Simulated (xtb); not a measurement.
Someone meant to run GFN2-xTB (xtb) on technetium atom (Tc), sextet (GFN-xTB shapes and energies of metal compounds can be far from the true ones), atoms displaced at random by about 0.06 Å a coordinate.

xtb was given this input:
```
$ xtb mol.xyz --gfn 2 --chrg 0 --uhf 5 --opt --alpb tlouene --json

# file mol.xyz
1

Tc     0.02474049     0.04616241    -0.00265444
```

It wrote (shortened):

```
   ID    Z sym.   atoms
    1   43 Tc     1

           -------------------------------------------------
          |                Calculation Setup                |
           -------------------------------------------------

########################################################################
[ERROR] Program stopped due to fatal error
-2- Could not setup defaults
-1- solv_model_loadInternalParam: solvent: 'tlouene' is not parametrized
########################################################################
```

Problem. What went wrong, and how is it mended?

Solution. The solvent name is misspelt. The program stops before any SCF cycle: `-1- solv_model_loadInternalParam: solvent: 'tlouene' is not parametrized`. Mend: a solvent from the ALPB list, or none as in the mended run.
```diff
-$ xtb mol.xyz --gfn 2 --chrg 0 --uhf 5 --opt --alpb tlouene --json
+$ xtb mol.xyz --gfn 2 --chrg 0 --uhf 5 --opt --json
```
The mended run converges to -2.36109 Eh.
